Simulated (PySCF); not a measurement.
Task: Give a PBE0-D3(BJ)/def2-SVP geometry of InChI=1S/C10H6/c1-2-8-4-3-5-9-6-7-10(8)9/h1,3-7H.

Result: 
```xyz
16
C10H6 angstrom
C      2.7991   -1.5111    1.1444
C      1.9195   -0.8331    0.6550
C      0.8955   -0.0250    0.0782
C      1.1603    1.3268   -0.3591
C      0.1827    2.1144   -0.9161
C     -1.1615    1.6473   -1.0993
C     -1.3998    0.3740   -0.6841
C     -0.3949   -0.4473   -0.1072
C     -1.4144   -1.5538    0.0363
C     -2.3775   -0.7758   -0.5132
H      3.5746   -2.1145    1.5781
H      2.1723    1.7165   -0.2355
H      0.4366    3.1297   -1.2299
H     -1.9219    2.2921   -1.5447
H     -1.3847   -2.5713    0.4262
H     -3.4340   -0.9227   -0.7403
```

Any rigid rotation of these coordinates is as good. Atoms count from 1 in this order. The 6-membered ring C3–C4–C5–C6–C7–C8 has internal angles of 114.8° to 122.9°; it is planar, 0.00 Å rms from its mean plane, widest ring torsion 0°. The 10 heavy atoms lie in one plane (0.000 Å rms). The 4-membered ring C7–C8–C9–C10 has internal angles of 88.4° to 91.3°; it is planar, 0.00 Å rms from its mean plane, widest ring torsion 0°. The C–C distances run from 1.214 Å (C1≡C2, drawn triple) to 1.519 Å (C7–C10, drawn single), a spread of 0.305 Å.

Bonds between heavy atoms (Å): C1≡C2 1.214, C2–C3 1.426, C3–C4 1.445, C4–C5 1.373, C5–C6 1.435, C6–C7 1.360, C7–C8 1.420, C8–C9 1.511, C9=C10 1.355, C3–C8 1.370, C7–C10 1.519.

Method: PBE0-D3(BJ)/def2-SVP geometry optimisation, gas phase in PySCF.

Point group: Cs (tolerance 0.08 Å). PBE0-D3(BJ)/def2-SVP frequencies: not computed here.

Run time: the PBE0-D3(BJ)/def2-SVP geometry optimisation behind this (16 atoms in its input) took 57 s of wall time on one thread of Arm Neoverse V1, with a peak memory of 0.79 GiB. The host was shared with other jobs.
